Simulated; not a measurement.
Stretching the O4–H5 bond in H5InO2 (SMILES O.[OH][InH2]) (multiplicity 1 held, fragments rigid). Energies count from the point at 0.961 Å.
Geometry at that point (charge 0, multiplicity 1):
```xyz
8

In     0.420    -0.219    -0.139
H      0.743    -1.683     0.696
H      1.377     0.966    -0.927
O     -1.564    -0.046    -0.718
H     -2.073    -0.861    -0.702
O     -0.753     1.194     1.417
H     -1.486     0.975     0.786
H     -0.608     2.146     1.376
```

Signs of static correlation in def2-SVP, with CASSCF(4,3), from runs.

| R (Å) | T1 of restricted CCSD | ⟨S²⟩ of UHF | largest double amplitude of restricted CCSD | weight of the CASSCF reference in MRCISD | CASSCF natural occupations |
|---|---|---|---|---|---|
| 0.769 | 0.013 | 0.000 | 0.046 | 0.896 | 2.00 1.99 0.01 |
| 0.865 | 0.013 | 0.000 | 0.046 | 0.896 | 2.00 1.99 0.01 |
| 0.961 | 0.013 | 0.000 | 0.046 | 0.895 | 2.00 1.98 0.02 |
| 1.058 | 0.014 | 0.000 | 0.046 | 0.894 | 2.00 1.97 0.03 |
| 1.154 | 0.014 | 0.000 | 0.046 | 0.894 | 2.00 1.96 0.04 |
| 1.298 | 0.016 | 0.000 | 0.045 | 0.894 | 2.00 1.93 0.07 |
| 1.442 | 0.017 | [?] | [?] | 0.894 | 2.00 1.88 0.12 |
| 1.682 | 0.020 | 0.735 | 0.124 | 0.894 | 2.00 1.76 0.24 |
| 1.923 | 0.024 | 0.895 | 0.270 | 0.895 | 2.00 1.61 0.39 |
| 2.211 | 0.031 | 0.968 | 0.452 | 0.895 | 2.00 1.42 0.58 |
| 2.596 | 0.043 | 0.998 | 0.623 | 0.896 | 2.00 1.22 0.78 |
| 3.076 | 0.053 | 1.006 | 0.760 | 0.896 | 2.00 1.10 0.90 |

Complete the blanks.


- 1.442, ⟨S²⟩ of UHF: 0.320
- 1.442, largest double amplitude of restricted CCSD: 0.061

Doubts at one or more of the structures used: active orbitals that take no part (SC-NEVPT2 on CASSCF(4,3)/def2-SVP); a restricted determinant that unrestricted orbitals would lower (R-CCSD(T)/def2-SVP); other coupled-cluster roots lie near (R-CCSD(T)/def2-SVP); T1 above 0.05 (R-CCSD(T)/def2-SVP, U-CCSD(T)/def2-SVP); a spin-contaminated determinant (U-CCSD(T)/def2-SVP); the program's own flag: other amplitudes (U-CCSD(T)/def2-SVP).
